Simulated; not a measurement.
The gradient vanishes at this geometry of AlI2 (point group C2v).

```xyz
3

Al     0.7592     0.2452     0.2215
I     -0.5379     1.5732    -1.4455
I     -0.2213    -1.8184     1.2240
```
Charge 0, spin multiplicity 2.

Is this stationary point a minimum or a saddle point for r2SCAN/def2-TZVP with def2 ECPs, unrestricted? Give the evidence from the Hessian.

Minimum. Modes (cm⁻¹): 69, 278, 393. No other multiplicity that converged ends lower. At this point <S²> = 0.76. Spin–orbit coupling is left out, which matters for heavy atoms.
